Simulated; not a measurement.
Am III, 93 electrons, occupied as [Rn] 5f7 (the NIST ground configuration).

Method: scalar-relativistic Kohn-Sham, PBE, spin-polarised, spherical densities, point nucleus; open shells are filled with parallel spins first (spin-orbit coupling, left out, can overturn this in heavy ions); computed with a radial shooting solver on a logarithmic mesh with Libxc functionals.

Energy parts (eV):
| part | energy |
|---|---|
| total | -826953.91 |
| kinetic | 988353.66 |
| electron-nucleus | -2106843.18 |
| Hartree | 305154.70 |
| exchange-correlation | -13619.08 |

Orbitals (lengths in bohr, moments of r in powers of bohr; r(max) is where P^2 peaks; r(90%) holds 90 % of the orbital's charge):
orbital  occ.  eigenvalue (eV)  r(90%)    r(max)      <r^2>
1s down     1        -125674.3  0.0241  0.007640  0.0002380
1s up       1        -125674.3  0.0241  0.007640  0.0002380
2s up       1        -23798.83  0.0853   0.04588   0.003543
2s down     1        -23798.81  0.0853   0.04588   0.003543
2p up       3        -19520.84  0.0840   0.03962   0.003231
2p down     3        -19520.82  0.0840   0.03962   0.003231
3s up       1        -6079.581   0.207    0.1302    0.02271
3s down     1        -6078.860   0.207    0.1302    0.02271
3p up       3        -4902.270   0.218    0.1339    0.02471
3p down     3        -4901.512   0.218    0.1339    0.02471
3d up       5        -3936.708   0.206    0.1096    0.02063
3d down     5        -3936.117   0.206    0.1096    0.02063
4s up       1        -1586.889   0.434    0.2894     0.1041
4s down     1        -1586.425   0.434    0.2894     0.1041
4p up       3        -1203.126   0.474    0.3111     0.1227
4p down     3        -1202.745   0.474    0.3111     0.1227
4d up       5        -836.1969   0.503    0.3138     0.1334
4d down     5        -835.7754   0.503    0.3138     0.1333
4f up       7        -453.7169   0.515    0.2708     0.1301
4f down     7        -453.0312   0.515    0.2709     0.1299
5s up       1        -367.0332   0.883    0.5967     0.4387
5s down     1        -364.7268   0.881    0.5958     0.4363
5p up       3        -247.0050    1.01    0.6653     0.5622
5p down     3        -243.9444    1.00    0.6638     0.5584
5d up       5        -125.7859    1.20    0.7483     0.7751
5d down     5        -122.0101    1.20    0.7453     0.7698
6s up       1         -65.8043    1.96     1.263      2.129
6s down     1         -61.9808    1.99     1.268      2.177
6p up       3         -37.4798    2.48     1.523      3.322
6p down     3         -34.5919    2.55     1.541      3.475
5f up       7         -17.3323    2.12    0.9589      2.105
5f down     0         -13.5552    2.29    0.9571      2.406

The highest occupied level is 5f up at -17.332 eV. For comparison, the ionisation energy in NIST's Atomic Spectra Database is 21.7 eV (semi-empirical). In exact Kohn-Sham theory the highest level is minus the ionisation energy, but local and semilocal functionals leave it too shallow, through self-interaction and a potential that decays too fast; potentials with the right tail come closer. Spin moment in Bohr magnetons: 7.

Timing: the calculation behind this took 0.39 s of wall time on one thread (processor not recorded).
